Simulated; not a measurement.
An input meant for Zn2Te2⁺, that is (ZnTe)2 ring with one electron fewer (charge 1, doublet; atoms displaced at random, 0.15 Å in each coordinate).

```yaml
crystal:
  periodic: [false, false, false]
  atoms:
    - {symbol: Zn, position_ang: [-1.129512, 0.041404, -0.697692]}
    - {symbol: Te, position_ang: [-1.027884, -0.315962, 2.021634]}
    - {symbol: Zn, position_ang: [1.085762, 0.014219, 0.484612]}
    - {symbol: Te, position_ang: [-1.129512, 0.041404, -0.647692]}
basis:
  gaussian: {orbitals: def2-mTZVPP}
total_charge: 1
magnetization: {spin_polarized: true, initial_magnetization: 1}
hamiltonian: {xc: {name: r2SCAN}, dispersion: d3bjatm}
scf: {omitted_lower_state_checks: [starts]}
```

```sh
$ dft run in.yaml --threads 4 --pin off --events-out ev --progress --plain --max-ram 3916MiB
```

It prints (some lines left out):

```
Functional definition: r2SCAN
1463 factors; their error is unknown
mean field evaluation 1: about 69774.1815 eV, gradient 2.1e2 eV
mean field evaluation 2: about 69871.4846 eV, gradient 1.8e2 eV
mean field evaluation 4: about 69730.0055 eV, gradient 4.6e1 eV
mean field evaluation 8: about 69722.3300 eV, gradient 1.2e0 eV
mean field evaluation 16: about 69722.4425 eV, gradient 1.8e0 eV
a density is far from that of the atoms, so the factors are made again for it
1701 factors; integrals over basis functions are off by at most 1.1e-4 eV
mean field evaluation 32: about 69722.6759 eV, gradient 2.6e-5 eV
mean field 69722.67589763 eV, 2562.2610795109 hartree, gradient 2.7e-5 eV, S^2 0.759115; 0 other end points of the search recorded, 0 dependent functions left out
reference 69722.67587926 eV, 2562.2610788356 hartree; 54, 53 occupied and 84, 85 virtual orbitals, 1701 factors
Total energy: 69722.62119659 eV, 2562.2590692847 hartree
Checks for a lower state left out: starts
```

What is wrong with this run?

One atom was put on top of another. The run converged. The result belongs to that input, not to the species as meant.

The run behind this (4 atoms in its input) took 27 s (wall time) on 4 threads of Arm Neoverse V1. The host was shared with other jobs. The program was a development build.
